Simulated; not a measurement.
All-electron atom: Mn+ in [Ar] 3d5 4s1.

Calculated with a radial shooting solver on a logarithmic mesh with Libxc functionals: non-relativistic Kohn-Sham, PW91, spin-polarised, spherical densities, point nucleus; open shells are filled with parallel spins first.

Energy parts (eV):
total: -31315.063
kinetic: 31289.880
electron-nucleus: -74222.057
Hartree: 13031.427
exchange-correlation: -1414.314

Orbitals (lengths in bohr, moments of r in powers of bohr; <r^-3> diverges for s and p1/2; r(max) is where P^2 peaks):
orbital  occ.  eigenvalue (eV)  <r^-3>   <1/r>   r(max)       <r^4>
1s up       1        -6382.576       -   24.52  0.04053  0.00006597
1s down     1        -6382.550       -   24.52  0.04053  0.00006597
2s up       1        -740.9228       -   5.216   0.2353     0.01554
2s down     1        -738.7204       -   5.226   0.2351     0.01540
2p up       3        -636.1723   404.0   5.166   0.1895     0.01173
2p down     3        -634.5095   405.6   5.176   0.1893     0.01159
3s up       1         -93.8895       -   1.640   0.7431       1.184
3s down     1         -88.6138       -   1.633   0.7440       1.205
3p up       3         -64.0381   49.62   1.516   0.7544       1.655
3p down     3         -58.8280   48.89   1.507   0.7559       1.712
3d up       5         -16.6446   4.196   1.157   0.7565       8.113
4s up       1         -12.5413       -  0.4713    2.355       122.0
3d down     0         -11.7613   3.974   1.121   0.7664       10.52

The highest occupied level is 4s up at -12.541 eV. Spin moment in Bohr magnetons: 6. Virial ratio -V/T = 2.00080. The spin density at the nucleus is 4.526 e/bohr^3 (1s 0.023, 2s -1.738, 3s 0.683, 4s 5.557), a Fermi contact field of 237 T.

Time and hardware: the run behind this took 0.14 s of wall time on one thread (processor not recorded).
